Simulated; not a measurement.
Reaction (substitution at a C–S bond): `SC[SiH2]S` + NH₃ → `NC[SiH2]S` + H₂S

Gas-phase electronic energies from the program, PBE0-D4/def2-TZVP geometries. CBS: MP2 limit from def2 TZ/QZ plus the TZ coupled-cluster correction, frozen cores. This one scheme is used for every species. DFT in def2-TZVPP. B3LYP here is the variant with VWN-RPA as its local correlation; programs differ in this. One conformer a species, not always the lowest.

| level | ΔE (kJ/mol) | difference from CCSD(T)/CBS |
| --- | --- | --- |
| PBE-D4 | 41.9 | -0.8 |
| r2SCAN-D4 | 41.4 | -1.3 |
| PBE0-D4 | 40.8 | -1.9 |
| B3LYP-D4 | 39.0 | -3.7 |
| ωB97X-V | 36.2 | -6.5 |
| ωB97M-V | 38.9 | -3.8 |
| B2PLYP | 37.0 | -5.7 |
| PBE | 38.1 | -4.6 |
| r2SCAN | 40.6 | -2.1 |
| PBE0 | 37.4 | -5.3 |
| B3LYP | 32.4 | -10.3 |
| HF/def2-TZVPP | 26.3 | -16.4 |
| MP2/def2-TZVPP | 44.8 | 2.1 |
| SCS-MP2/def2-TZVPP | 39.7 | -3.0 |
| CCSD/def2-TZVPP | 35.1 | -7.6 |
| CCSD(T)/def2-TZVPP | 38.1 | -4.6 |
| HF/def2-QZVPP | 26.1 | -16.6 |
| MP2/def2-QZVPP | 47.4 | 4.7 |
| SCS-MP2/def2-QZVPP | 42.1 | -0.6 |
| HF/CBS(def2) | 26.1 | -16.6 |
| MP2/CBS(def2) | 49.4 | 6.7 |
| CCSD/CBS(def2) | 39.7 | -3.0 |
| CCSD(T)/CBS | 42.7 | 0 |

Largest T1 diagnostic among the species: 0.011.

In def2-TZVPP, CCSD(T) changes the Hartree–Fock value by +11.8 kJ/mol (the triples alone add +3.0 kJ/mol) and MP2 changes it by +18.5 kJ/mol. The D4 term adds +6.6 kJ/mol with B3LYP and +3.4 kJ/mol with PBE0; it sums over pairs of atoms, weighted by their polarisabilities, and B3LYP, whose exchange is more repulsive, gets the larger term.

CCSD(T)/CBS has its own doubt, a few kJ/mol and more with outer-core shells, so smaller differences from it don't rank the levels.

Wall-clock times of runs on species here (3 to 11 atoms): B97M-V/def2-TZVPP single point (3 runs), 0.55 to 15 s each on 2 threads; r2SCAN-D4/def2-TZVPP single point (4 runs), 0.45 to 7 s each on 2 to 4 threads; PBE0-D4/def2-TZVP vibrational analysis (3 runs), 2.9 s to 3 min each on 2 threads; CCSD(T)/def2-TZVPP single point (4 runs), 0.3 s to 6.8 min each on 2 to 4 threads. They ran on various AMD EPYC and Arm Neoverse processors (where recorded). Some hosts were shared with other jobs. The program was a development build.
